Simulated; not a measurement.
Values are calculated unless marked as measured or tabulated.
All-electron atom: the lawrencium ion Lr29+ in [Xe] 4f14 5d6 (the NIST ground configuration). Code: a radial shooting solver on a logarithmic mesh with Libxc functionals. Model: Dirac Kohn-Sham, exchange-only PBE, spin-unpolarised, spherical densities, finite nucleus; open shells fill j = l - 1/2 first; Fermi nuclear charge, rms radius 5.95 fm (estimated from 0.836 A^(1/3) + 0.57 fm).

Radial electron density D(r) = 4 pi r^2 rho(r):

```
   r/bohr * D(r) (the largest magnitude, 204, reaches the edge; | marks zero)
 0.002081 |                        *
 0.002384 |                           *
 0.002709 |                              *
 0.003079 |                                 *
 0.003528 |                                    *
 0.004009 |                                       *
 0.004593 |                                          *
 0.005221 |                                            *
 0.005981 |                                             *
 0.006798 |                                              *
 0.007788 |                                             *
 0.008852 |                                            *
  0.01014 |                                           *
  0.01153 |                                         *
  0.01321 |                                        *
  0.01501 |                                       *
  0.01706 |                                       *
  0.01954 |                                         *
  0.02221 |                                            *
  0.02545 |                                                *
  0.02892 |                                                    *
  0.03314 |                                                      *
  0.03766 |                                                      *
  0.04315 |                                                    *
  0.04904 |                                                *
  0.05618 |                                             *
  0.06386 |                                            *
  0.07258 |                                              *
  0.08315 |                                                  *
   0.0945 |                                                     *
   0.1083 |                                                     *
   0.1231 |                                                *
    0.141 |                                         *
   0.1602 |                                    *
   0.1836 |                                   *
   0.2086 |                                     *
    0.239 |                                        *
   0.2717 |                                      *
   0.3113 |                               *
   0.3538 |                       *
   0.4021 |                 *
   0.4606 |             *
   0.5236 |           *
   0.5998 |         *
   0.6817 |      *
    0.781 |   *
   0.8877 | *
    1.017 |*
    1.156 *
    1.324 *
    1.505 *
    1.724 *
```

D(r) has 4 maxima, at r = 0.00696, 0.0353, 0.101, 0.243 bohr, and minima at 0.0153, 0.0623, 0.176 bohr, inside which lie 2.14, 10.73, 30.27 electrons.

The run behind this took 0.12 s of wall time on one thread (processor not recorded).
